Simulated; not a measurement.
Ionisation ladder of tellurium, from Te XXIII to Te XLIV. Each ion is in the ground configuration listed by NIST, and IE = E(next ion) - E(this ion). Calculated with a radial shooting solver on a logarithmic mesh with Libxc functionals: scalar-relativistic Kohn-Sham, LDA (Slater exchange, VWN5 correlation), spin-polarised, spherical densities, finite nucleus; open shells are filled with parallel spins first (spin-orbit coupling, left out, can overturn this in heavy ions); Fermi nuclear charge, rms radius 4.7423 fm.

Te XXIII: configuration [Ar] 3d10 4s2; IE, Delta-SCF (eV) 714.76; <r> HOMO (bohr) 0.669; IE, NIST (eV) 709; kind theory; error (eV) +5.8
Te XXIV: configuration [Ar] 3d10 4s1; IE, Delta-SCF (eV) 750.15; <r> HOMO (bohr) 0.663; IE, NIST (eV) 746.1; kind semi-emp.; error (eV) +4.0
Te XXV: configuration [Ar] 3d10; IE, Delta-SCF (eV) 1308.8; <r> HOMO (bohr) 0.287; IE, NIST (eV) 1304; kind theory; error (eV) +4.8
Te XXVI: configuration [Ar] 3d9; IE, Delta-SCF (eV) 1384.1; <r> HOMO (bohr) 0.284; IE, NIST (eV) 1377; kind theory; error (eV) +7.1
Te XXVII: configuration [Ar] 3d8; IE, Delta-SCF (eV) 1460.6; <r> HOMO (bohr) 0.280; IE, NIST (eV) 1455; kind theory; error (eV) +5.6
Te XXVIII: configuration [Ar] 3d7; IE, Delta-SCF (eV) 1538.3; <r> HOMO (bohr) 0.277; IE, NIST (eV) 1538; kind theory; error (eV) +0.3
Te XXIX: configuration [Ar] 3d6; IE, Delta-SCF (eV) 1617.0; <r> HOMO (bohr) 0.273; IE, NIST (eV) 1618; kind theory; error (eV) -1.0
Te XXX: configuration [Ar] 3d5; IE, Delta-SCF (eV) 1719.3; <r> HOMO (bohr) 0.269; IE, NIST (eV) 1707; kind theory; error (eV) +12.3
Te XXXI: configuration [Ar] 3d4; IE, Delta-SCF (eV) 1802.7; <r> HOMO (bohr) 0.266; IE, NIST (eV) 1803; kind theory; error (eV) -0.3
Te XXXII: configuration [Ar] 3d3; IE, Delta-SCF (eV) 1887.3; <r> HOMO (bohr) 0.263; IE, NIST (eV) 1889; kind theory; error (eV) -1.7
Te XXXIII: configuration [Ar] 3d2; IE, Delta-SCF (eV) 1973.0; <r> HOMO (bohr) 0.260; IE, NIST (eV) 1979; kind theory; error (eV) -6.0
Te XXXIV: configuration [Ar] 3d1; IE, Delta-SCF (eV) 2059.7; <r> HOMO (bohr) 0.257; IE, NIST (eV) 2066; kind theory; error (eV) -6.3
Te XXXV: configuration [Ar]; IE, Delta-SCF (eV) 2331.7; <r> HOMO (bohr) 0.287; IE, NIST (eV) 2309; kind theory; error (eV) +22.7
Te XXXVI: configuration [Ne] 3s2 3p5; IE, Delta-SCF (eV) 2409.0; <r> HOMO (bohr) 0.284; IE, NIST (eV) 2386; kind theory; error (eV) +23.0
Te XXXVII: configuration [Ne] 3s2 3p4; IE, Delta-SCF (eV) 2485.6; <r> HOMO (bohr) 0.282; IE, NIST (eV) 2472; kind theory; error (eV) +13.6
Te XXXVIII: configuration [Ne] 3s2 3p3; IE, Delta-SCF (eV) 2585.1; <r> HOMO (bohr) 0.280; IE, NIST (eV) 2552; kind theory; error (eV) +33.1
Te XXXIX: configuration [Ne] 3s2 3p2; IE, Delta-SCF (eV) 2665.1; <r> HOMO (bohr) 0.278; IE, NIST (eV) 2700; kind theory; error (eV) -34.9
Te XL: configuration [Ne] 3s2 3p1; IE, Delta-SCF (eV) 2744.3; <r> HOMO (bohr) 0.276; IE, NIST (eV) 2788; kind theory; error (eV) -43.7
Te XLI: configuration [Ne] 3s2; IE, Delta-SCF (eV) 2961.5; <r> HOMO (bohr) 0.284; IE, NIST (eV) 2954; kind theory; error (eV) +7.5
Te XLII: configuration [Ne] 3s1; IE, Delta-SCF (eV) 3046.2; <r> HOMO (bohr) 0.282; IE, NIST (eV) 3041.0; kind semi-emp.; error (eV) +5.2
Te XLIII: configuration [Ne]; IE, Delta-SCF (eV) 7115.9; <r> HOMO (bohr) 0.102; IE, NIST (eV) 7022; kind theory; error (eV) +93.9
Te XLIV: configuration [He] 2s2 2p5; IE, Delta-SCF (eV) 7333.0; <r> HOMO (bohr) 0.102; IE, NIST (eV) 7243; kind theory; error (eV) +90.0

Reference values: NIST Atomic Spectra Database (exp. = measured, semi-emp. = semi-empirical, theory = theoretical value adopted there). The ionisation energy per charge of the ion left behind rises most, in proportion, at Te XLIII ([Ne]), from 72.529 to 165.49 eV. Open shells are spherical and high-spin; term and fine-structure splittings are not resolved. Spin-orbit splitting is averaged out at the scalar-relativistic level.

Run times: 23 timed runs behind this needed 0.06 to 0.12 s of wall time each (median 0.1 s), on one thread (processor not recorded).
